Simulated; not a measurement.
Reaction (substitution at a C–C bond): `CC(=O)C(C)C(C)=O` + `C=CCO` → `C=CCOC(C)=O` + `CCC(C)=O`

Gas-phase electronic energies from the program, PBE0-D4/def2-TZVP geometries. CBS: MP2 limit from def2 TZ/QZ plus the TZ coupled-cluster correction, frozen cores. DFT in def2-TZVPP. One conformer a species, not always the lowest.

| level | ΔE (kcal/mol) |
| --- | --- |
| B2PLYP | -14.8 |
| HF/CBS(def2) | -17.6 |

**Question.** What does CCSD(T)/CBS give? (Estimate.)

**Answer.** The program gave: -12.2 kcal/mol. The listed levels differ from it by -2.6, -5.4 kcal/mol.

Largest T1 diagnostic among the species: 0.014.

In def2-TZVPP, CCSD(T) changes the Hartree–Fock value by +5.0 kcal/mol (the triples alone add +0.4 kcal/mol) and MP2 changes it by +5.6 kcal/mol. The D4 term adds +2.0 kcal/mol with B3LYP and +1.2 kcal/mol with PBE0; it sums over pairs of atoms, weighted by their polarisabilities, and B3LYP, whose exchange is more repulsive, gets the larger term.

B3LYP here is the variant with VWN-RPA as its local correlation; programs differ in this.

CCSD(T)/CBS has its own doubt, a few kJ/mol and more with outer-core shells, so smaller differences from it don't rank the levels.

Wall-clock times of runs on species here: PBE0-D4/def2-TZVP vibrational analysis (2 runs), 60 s to 2.9 min each. They ran on 4 threads of Arm Neoverse V1 or Intel Xeon at 2.8 GHz. Shared hosts; development build.
